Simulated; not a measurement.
Cost and result for the atomization energy of `NB/N=C/O` (10 atoms, 9 bonds).

```xyz
10

N     1.561   -1.139    0.722
B     0.254   -0.725    0.483
N     0.030    0.466   -0.315
C    -1.158    0.827   -0.524
O    -1.476    1.903   -1.242
H     1.794   -1.951    1.264
H     2.351   -0.634    0.356
H    -0.656   -1.367    0.946
H    -2.062    0.327   -0.160
H    -0.637    2.293   -1.530
```

Total charge 0; spin multiplicity 1. Geometry: relaxed with PBE0-D4/def2-TZVP. It is one conformer, not always the lowest. Program: an electronic-structure code. All runs use 2 threads of an Arm Neoverse V1 on a shared host. Times are those of one run each, without the atoms' runs, and a repeat can differ threefold. Electronic energies, without spin–orbit coupling; frozen cores. CCSD(T)/CBS adds CCSD(T) − MP2 in def2-TZVPP to the MP2 limit, and its time is that of the two runs behind it. T1 = 0.015. B3LYP takes the VWN-RPA correlation (the form of Gaussian; ORCA's B3LYP/G).

CCSD(T)/CBS is a level of theory with its own doubt, some kJ/mol a heavy atom from the limit and from the frozen cores, so smaller differences don't rank the functionals.

```
                             level  functions  atomization (kJ/mol)  difference from CCSD(T)/CBS  per bond
                CCSD(T)/def2-TZVPP        225                3889.1                       -121.1     -13.5
               BHLYP-D4/def2-TZVPP        225                3884.5                       -125.7     -14.0
 B3LYP-D4/def2-TZVPP (with forces)        225                4055.9                         45.7       5.1
                 CCSD(T)/CBS(def2)          –                4010.2                          0.0       0.0
   PBE-D4/def2-TZVPP (with forces)        225                4174.0                        163.8      18.2
                    MP2/def2-QZVPP        435                4060.4                         50.2       5.6
            LDA (SPW92)/def2-TZVPP        225                4706.2                        696.0      77.3
  ωB97M-V/def2-TZVPP (with forces)        225                4054.6                         44.4       4.9
             r2SCANh-D4/def2-TZVPP        225                3996.9                        -13.3      -1.5
                  CCSD(T)/def2-SVP         95                3781.7                       -228.5     -25.4
                 B97M-V/def2-TZVPP        225                4034.1                         23.9       2.7
r2SCAN-D4/def2-TZVPP (with forces)        225                4035.1                         24.9       2.8
               PBE-QIDH/def2-TZVPP        225                3987.1                        -23.1      -2.6
```

Task: Order the runs by time, with rough figures. (Estimate.)

Result: The calculation gave: LDA (SPW92)/def2-TZVPP 1.6 s; PBE-D4/def2-TZVPP (with forces) 3.2 s; BHLYP-D4/def2-TZVPP 3.6 s; B3LYP-D4/def2-TZVPP (with forces) 5.5 s; CCSD(T)/def2-SVP 6 s; r2SCAN-D4/def2-TZVPP (with forces) 6.5 s; r2SCANh-D4/def2-TZVPP 6.5 s; PBE-QIDH/def2-TZVPP 7 s; B97M-V/def2-TZVPP 12 s; ωB97M-V/def2-TZVPP (with forces) 14 s; MP2/def2-QZVPP 28 s; CCSD(T)/def2-TZVPP 2.7 min; CCSD(T)/CBS(def2) 3.1 min.

From r2SCAN to r2SCAN0 (25 % exact exchange), in def2-TZVPP and without D4, the atomization energy moves by −93.8 kJ/mol: exact exchange takes away binding that semilocal exchange gives to molecules. Leaving LDA and LC-ωPBE aside and taking each functional with its dispersion term where it has one, the values spread over 289.5 kJ/mol, from BHLYP-D4 to PBE-D4. LDA lies +547.0 kJ/mol from PBE without D4, its usual overbinding. The D4 term adds +23.6 kJ/mol with B3LYP and +12.3 kJ/mol with PBE0; it sums over pairs of atoms, weighted by their polarisabilities, and B3LYP, whose exchange is more repulsive, gets the larger term.
